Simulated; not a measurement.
Consider the redistribution: `CS[Si]O[SiH3]` + `C=C[SiH2]Cl` → `CS[Si]Cl` + `C=C[SiH2]O[SiH3]`.

Gas-phase electronic energies from the program, PBE0-D4/def2-TZVP geometries. CCSD(T)/CBS is the MP2 limit (def2-TZVPP, def2-QZVPP) plus CCSD(T) − MP2 in def2-TZVPP, frozen cores. This one scheme is used for every species. Functionals use def2-TZVPP. HSE06 is defined as in plane-wave codes. Each species was taken in one conformer, which may not be the lowest.

```csv
level,ΔE (kcal/mol)
r2SCAN0-D4,-0.5
HSE06-D4,-0.3
PBE-QIDH,0.2
BLYP,-0.1
PBE0,-0.1
MP2/def2-TZVPP,0.5
HF/def2-QZVPP,0.4
SCS-MP2/def2-QZVPP,0.3
```

Question: What does CCSD(T)/CBS give? (Estimate.)

Answer: The calculation gave: -0.2 kcal/mol. The listed levels differ from it by -0.3, -0.1, 0.4, 0.1, 0.1, 0.7, 0.6, 0.5 kcal/mol.

Largest T1 diagnostic among the species: 0.014.

At CCSD(T), def2-SVP lies +1.1 kcal/mol from the extrapolated value and def2-TZVPP +0.5 kcal/mol. Leaving LDA and LC-ωPBE aside and taking each functional with its dispersion term where it has one, the values, not all of them listed here, spread over 1.3 kcal/mol, from BLYP-D4 to ωB97X-V.

CCSD(T)/CBS has its own doubt, a few kJ/mol and more with outer-core shells, so smaller differences from it don't rank the levels.

Wall times of runs on species here (7 to 13 atoms): BLYP-D4/def2-TZVPP single point (4 runs), 1.6 to 2.9 s each; PBE0-D4/def2-TZVP vibrational analysis (4 runs), 1.7 to 3.6 min each. They ran on 2 to 4 threads of AMD EPYC 7R13 or Intel Xeon Platinum 8488C (where recorded). Some hosts were shared with other jobs. The program was a development build.
